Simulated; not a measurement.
Reactions of CH3NOSi, SMILES `O=C=N[SiH3]`.

Program: an electronic-structure code. Geometries: PBE0-D4/def2-TZVP. ΔE: electronic, gas phase. CCSD(T)/CBS is the MP2 limit (def2-TZVPP, def2-QZVPP) plus CCSD(T) − MP2 in def2-TZVPP, frozen cores. This one scheme is used for every species. DFT in def2-TZVPP. B3LYP here is the variant with VWN-RPA as its local correlation; programs differ in this. Elements past krypton have def2 core potentials. For Br, Ga, Hf, In, Sn outer-core shells are correlated without core-valence functions, which leaves a few kJ/mol of doubt a bond. Scalar relativity is left out up to krypton. One conformer a species, not always the lowest.

```csv
reaction,r2SCAN-D4 (kJ/mol),PBE0-D4 (kJ/mol),B3LYP-D4 (kJ/mol)
`O=C=N[SiH3]` + `C=CS` → `C=CS[SiH3]` + `N=C=O`,29,26,34
`O=C=N[SiH3]` + `O=C=[N][SnH3]` → `O=C=N[SiH2]N=C=O` + `[SnH4]`,-55,-54,-53
`O=C=N[SiH3]` + `[F][Ga]([Cl])[Br]` → `O=C=N[SiH2]Cl` + `[F][GaH][Br]`,-1,-1,0
`O=C=N[SiH3]` + `[CH3][AlH][SH]` → `[CH3][AlH][S][SiH3]` + `N=C=O`,21,19,28
`O=C=N[SiH3]` + `CC(=N)[SiH3]` → `C/C([SiH3])=N\[SiH3]` + `N=C=O`,57,57,57
`O=C=N[SiH3]` + `[AlH2][B]([SiH3])[SiH3]` → `[SiH3]B([SiH3])[SiH3]` + `O=C=[N][AlH2]`,-64,-61,-64
`O=C=N[SiH3]` + `C[O][Hf]([NH2])([OH])[OH]` → `C[O][Hf]([NH2])([OH])[O][SiH3]` + `N=C=O`,-32,-28,-31
`O=C=N[SiH3]` + `[OH][In]([F])[SH]` → `[F][In]([SH])[O][SiH3]` + `N=C=O`,-11,-7,-10
`O=C=N[SiH3]` + `FC(F)F` → `FC(F)(F)[SiH3]` + `N=C=O`,114,116,118
```

Problem. Give the CCSD(T)/CBS values in the same order. (Best estimate.)

Solution. The program gave: 31, -46, -1, 24, 62, -62, -33, -14, 120 kJ/mol.

Largest T1 diagnostic: 0.018, for `N=C=O`.

Wall times of runs on species here (4 to 16 atoms): PBE0-D4/def2-TZVPP single point (23 runs), 0.6 to 6.5 s each on 2 to 4 threads, plus one NVIDIA H100 GPU for 2 of the runs; PBE0-D4/def2-TZVP vibrational analysis (19 runs), 11 s to 4.4 min each on 2 to 4 threads, plus one NVIDIA H100 GPU for 2 of the runs. They ran on various AMD EPYC, Arm Neoverse and Intel Xeon processors (where recorded). Some hosts and some GPUs were shared with other jobs. The program was a development build.
